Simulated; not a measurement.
The numbers below are computed, except where a source is named.
Species: He. Configuration: [He]. Code: a radial shooting solver on a logarithmic mesh with Libxc functionals. Model: Dirac Kohn-Sham, PBE, spin-unpolarised, spherical densities, finite nucleus; Gaussian nuclear charge, rms radius 1.6755 fm.

Normalised radial functions P(r) = r R(r) (large component), r in bohr:

```
   r/bohr * 1s1/2 (the largest magnitude, 0.924, reaches the edge; | marks zero)
  0.06051 |              *
  0.07101 |                 *
  0.08333 |                   *
  0.09779 |                      *
   0.1148 |                         *
   0.1347 |                            *
    0.158 |                                *
   0.1855 |                                    *
   0.2176 |                                       *
   0.2554 |                                           *
   0.2997 |                                               *
   0.3489 |                                                 *
   0.4094 |                                                    *
   0.4805 |                                                     *
   0.5638 |                                                      *
   0.6617 |                                                     *
   0.7765 |                                                   *
   0.9112 |                                                *
    1.069 |                                           *
    1.255 |                                      *
    1.473 |                                *
    1.728 |                         *
    2.028 |                   *
     2.38 |             *
    2.793 |         *
    3.277 |     *
    3.846 |  *
```

1s1/2: eigenvalue -15.764 eV, 0 radial nodes, <r> = 0.946 bohr, 90 % of the charge inside 1.74 bohr.

The calculation behind this took 0.04 s (wall time) on one thread (processor not recorded).
